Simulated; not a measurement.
Reaction (redistribution): `[SiH3][SiH2]Br` + `[OH][GeH2][C]1=CN1` → `Br[SiH2]C1=CN1` + `[OH][GeH2][SiH3]`

Isolated molecules relaxed with PBE0-D4/def2-TZVP; ΔE leaves out vibrations. CCSD(T)/CBS adds triple-zeta CCSD(T) − MP2 to the extrapolated MP2 energy (def2 sets, frozen cores). DFT in def2-TZVPP. B3LYP here is the variant with VWN-RPA as its local correlation; programs differ in this. For Br, Ge outer-core shells are correlated without core-valence functions, which leaves a few kJ/mol of doubt a bond. Scalar relativity is left out up to krypton. Each species was taken in one conformer, which may not be the lowest.

`[SiH3][SiH2]Br`:

Z-matrix (Å, degrees):
```
Si
Si 1 2.336
H 1 1.486 2 109.3
H 1 1.488 2 109.7 3 119.9
H 1 1.485 2 109.4 3 -120.1
Br 2 2.231 1 108.3 3 60.1
H 2 1.485 1 112.1 3 -58.4
H 2 1.485 1 112.2 3 178.6
```

`[OH][GeH2][C]1=CN1`:

```xyz
10

O    -0.737   -1.216    1.861
Ge   -1.087    0.163    0.794
C     0.177    0.175   -0.640
C     0.645    0.279   -1.825
N     1.699    0.406   -0.817
H     0.035   -1.067    2.412
H    -2.494   -0.085    0.251
H    -0.945    1.477    1.582
H     0.551    0.373   -2.893
H     2.156   -0.505   -0.724
```

`Br[SiH2]C1=CN1`:

Cartesian coordinates in Å:
```
Br 1.758 -1.986 1.132
Si 0.867 0.050 1.174
C -0.225 0.230 -0.267
C -0.714 0.675 -1.364
N -1.597 -0.308 -0.765
H 0.096 0.167 2.430
H 1.958 1.046 1.097
H -0.712 1.335 -2.215
H -1.430 -1.209 -1.222
```

`[OH][GeH2][SiH3]`:

Cartesian coordinates in Å:
```
O -1.162 1.770 -0.257
Ge 0.263 0.759 -0.650
Si 0.306 -1.171 0.758
H -1.991 1.328 -0.455
H 0.208 0.363 -2.143
H 1.451 1.702 -0.410
H 1.458 -2.042 0.401
H -0.953 -1.942 0.572
H 0.419 -0.768 2.184
```

(1) Is it downhill or uphill in electronic energy at CCSD(T)/CBS, and by how much? (An estimate is asked.)

(2) What do these levels give: r2SCAN-D4, B3LYP-D4, r2SCAN, CCSD/def2-TZVPP, MP2/def2-QZVPP, HF/CBS(def2)? (An estimate is asked.)

Largest T1 diagnostic among the species: 0.012.

Answers

(1) The program gave: Downhill: ΔE = -0.24 eV.

(2) Computed: r2SCAN-D4 -0.29, B3LYP-D4 -0.30, r2SCAN -0.29, CCSD/def2-TZVPP -0.20, MP2/def2-QZVPP -0.25, HF/CBS(def2) -0.22 eV.

Wall times of runs on species here (8 to 10 atoms): PBE0-D4/def2-TZVPP single point (4 runs), 1.8 to 3.9 s each; r2SCAN-D4/def2-TZVPP single point (4 runs), 3 to 5.5 s each; B3LYP-D4/def2-TZVPP single point (4 runs), 2.8 to 6.5 s each; PBE0-D4/def2-TZVP relaxation (4 runs), 18 to 46 s each; CCSD(T)/def2-TZVPP single point (4 runs), 45 s to 3.6 min each; PBE0-D4/def2-TZVP vibrational analysis (3 runs), 64 s to 2.9 min each. They ran on 2 to 4 threads of Arm Neoverse V1 (where recorded). Some hosts were shared, so the times are rough. The program was a development build.
